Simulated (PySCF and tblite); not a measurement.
C₈H₁₁N, numbered as in [CH3:1][NH:2][CH2:3][c:4]1[cH:5][cH:6][cH:7][cH:8][cH:9]1. Conformers came from 90 starts (ETKDG and KDG, MMFF94s, GFN2-xTB); geometries are PBE0-D3(BJ)/def2-SVP. Energies: PBE0-D3(BJ)/def2-SVPD (IEF-PCM, chloroform), with GFN2-xTB thermal terms (modes under about 100 cm⁻¹ blended into free rotors). Symmetry numbers and mirror images are counted. Conformers within 3 kcal/mol (GFN2-xTB free energy) were kept, 8 at most. GIAO shieldings: WP04/pcSseg-1 (IEF-PCM, chloroform). Shifts are against TMS (¹H), TMS (¹³C), NH3 (¹⁵N) at the same level. Programs: PySCF with density fitting and tblite.

Torsions listed: C1–N2–C3–C4, N2–C3–C4–C5. Of a mirror pair one member is shown.

```tsv
conformer	shape	point group	mirror pair	ΔE(DFT)	Δ(G−E) at 150 K	δ H1 (ppm)
1	-74°, 148°	C1	yes	0.00	0.00	2.14
2	62°, -97°	C1	yes	0.29	0.20	2.04
3	-177°, -147°	C1	yes	0.44	-0.17	2.52
```

Energies in kcal/mol; the thermal term leaves out symmetry numbers and mirror images.

**Question.** Work out the weights at 150 K and the ¹H shift of H1 under fast exchange.

**Answer.** RT = 0.298 kcal/mol. Each conformer gets RT ln(σ/g), with σ the rotational symmetry number and g = 2 for a mirror pair: 1: σ = 1, g = 2, G = 0.00 + 0.00 − 0.21 = -0.21, 0.00 above the lowest, exp(−ΔG/RT) = 1.000; 2: σ = 1, g = 2, G = 0.29 + 0.20 − 0.21 = 0.28, 0.49 above the lowest, exp(−ΔG/RT) = 0.192; 3: σ = 1, g = 2, G = 0.44 − 0.17 − 0.21 = 0.07, 0.27 above the lowest, exp(−ΔG/RT) = 0.402. The sum is 1.594, so the weights are 62.7, 12.1, 25.2 %. The averaged shift is 2.22 ppm. At 298.15 K it is 2.25 ppm. At 298.15 K the leading conformer alone gives 2.14 ppm and bare DFT energies give 2.20 ppm.


¹⁵N shifts are against a computed isolated NH3 molecule, about 20 ppm from the liquid.

Cost: the calculation behind this (20 atoms in its input) needed 5.9 min (wall time) on one thread of Arm Neoverse V1. The host was shared, so the time is rough.
